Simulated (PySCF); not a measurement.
Someone meant to run BHANDHLYP/6-31G in PySCF on H₂Cl₂NTi (SMILES [NH2][Ti+]([Cl])[Cl]), charge +1, singlet, geometry from GFN2-xTB (such geometries of metal compounds can be far from the true shape) (the multiplicity is a formal guess).

Input for PySCF:
```python
from pyscf import gto, scf, dft

mol = gto.Mole()
mol.atom = '''
    Ti   -0.22476893    0.03578047    0.59646655
    Cl   -0.72232766   -1.47853089   -0.80169803
    Cl    0.20759172    1.70153614   -0.64203661
    N     1.39717027   -0.47082339    1.24008811
    H     2.19174945    0.15941754    1.41050290
    H     1.72348616   -1.44191339    1.33010498
'''
mol.basis = '6-31g'
mol.charge = 1
mol.verbose = 4
mol.build()

mf = dft.RKS(mol)
mf.xc = '50*HF + 0.5*B88, LYP'
mf.kernel()
```

The log (banner, timings and long lists left out):

```
cycle= 29 E= -7267.35771907643  delta_E= -0.589  |g|=   12  |ddm|= 1.29
  HOMO = -36.5020075941551  LUMO = -27.4238154178623  gap/eV = 247.03019
cycle= 30 E= -7265.88542311205  delta_E= 1.47  |g|= 7.87  |ddm|= 1.53
  HOMO = -36.6810179775097  LUMO = -27.4925241530165  gap/eV = 250.03165
cycle= 31 E= -7266.16027749245  delta_E= -0.275  |g|= 8.21  |ddm|= 0.553
  HOMO = -35.987873140765  LUMO = -27.3267113477071  gap/eV = 235.68222
cycle= 32 E= -7265.71312223355  delta_E= 0.447  |g|= 7.91  |ddm|= 1.38
  HOMO = -35.9471259933948  LUMO = -27.2757740685922  gap/eV = 235.95950
cycle= 33 E= -7265.77841538958  delta_E= -0.0653  |g|= 8.05  |ddm|= 0.426
  HOMO = -36.2823306162969  LUMO = -27.4575154342693  gap/eV = 240.13545
cycle= 34 E= -7266.13930519968  delta_E= -0.361  |g|= 8.89  |ddm|= 0.644
  HOMO = -36.0784963905132  LUMO = -27.0256434609604  gap/eV = 246.34068
cycle= 35 E= -7265.82151378927  delta_E= 0.318  |g|= 8.53  |ddm|= 0.786
  HOMO = -36.4227466599116  LUMO = -28.0821498244273  gap/eV = 226.95920
cycle= 36 E= -7267.17456710551  delta_E= -1.35  |g|= 10.1  |ddm|= 0.952
  HOMO = -36.7742484905658  LUMO = -27.5883368597966  gap/eV = 249.96139
cycle= 37 E= -7266.80376950084  delta_E= 0.371  |g|=   10  |ddm|= 1.36
  HOMO = -35.7947747003367  LUMO = -28.0307289032901  gap/eV = 211.27045
cycle= 38 E= -7269.64439279543  delta_E= -2.84  |g|= 15.9  |ddm|= 2.16
  HOMO = -36.7019054712622  LUMO = -27.6097268657517  gap/eV = 247.41078
cycle= 39 E= -7265.83415207425  delta_E= 3.81  |g|= 7.91  |ddm|= 1.59
  HOMO = -36.581966566692  LUMO = -27.4887814557206  gap/eV = 247.43817
cycle= 40 E= -7265.66824343332  delta_E= 0.166  |g|= 7.88  |ddm|= 0.284
  HOMO = -36.6834880324688  LUMO = -27.8232338070853  gap/eV = 241.09980
cycle= 41 E= -7267.03079968797  delta_E= -1.36  |g|= 10.3  |ddm|= 1.22
  HOMO = -35.9419018173481  LUMO = -27.2680022385714  gap/eV = 236.02883
cycle= 42 E= -7267.34685418311  delta_E= -0.316  |g|= 10.7  |ddm|= 2.07
  HOMO = -36.0823871168836  LUMO = -27.4569128899165  gap/eV = 234.71111
cycle= 43 E= -7265.95174877472  delta_E=  1.4  |g|= 7.94  |ddm|= 0.973
  HOMO = -36.1685055797138  LUMO = -27.463191375654  gap/eV = 236.88367
cycle= 44 E= -7265.96041441488  delta_E= -0.00867  |g|= 7.91  |ddm|= 0.339
  HOMO = -36.2503396975296  LUMO = -27.4066581099247  gap/eV = 240.64883
cycle= 45 E= -7265.81435447042  delta_E= 0.146  |g|= 7.76  |ddm|= 0.272
  HOMO = -36.3006850221223  LUMO = -27.5054821434673  gap/eV = 239.32966
cycle= 46 E= -7265.94353468349  delta_E= -0.129  |g|= 7.95  |ddm|= 0.354
  HOMO = -35.7968172336975  LUMO = -28.3740155588948  gap/eV = 201.98472
cycle= 47 E= -7270.32004586297  delta_E= -4.38  |g|=   16  |ddm|=  1.4
  HOMO = -36.5532098142792  LUMO = -27.2446350633987  gap/eV = 253.29922
cycle= 48 E= -7265.84126931611  delta_E= 4.48  |g|= 7.68  |ddm|= 1.49
  HOMO = -36.5904115366412  LUMO = -27.102318473341  gap/eV = 258.18416
cycle= 49 E= -7266.06052059512  delta_E= -0.219  |g|= 8.08  |ddm|= 0.296
  HOMO = -36.1966844011169  LUMO = -27.3335689752431  gap/eV = 241.17766
cycle= 50 E= -7266.43601896191  delta_E= -0.375  |g|= 8.98  |ddm|= 1.03
SCF not converged.
SCF energy = -7266.43601896191
```

Diagnose this run.

Exact exchange was typed in per cent. The run doesn't converge: `SCF not converged.`. Mend: '0.5*HF + 0.5*B88, LYP'.
```diff
 mf = dft.RKS(mol)
-mf.xc = '50*HF + 0.5*B88, LYP'
+mf.xc = 'bhandhlyp'
 mf.kernel()
```
The mended run converges to -1825.43533 Eh.
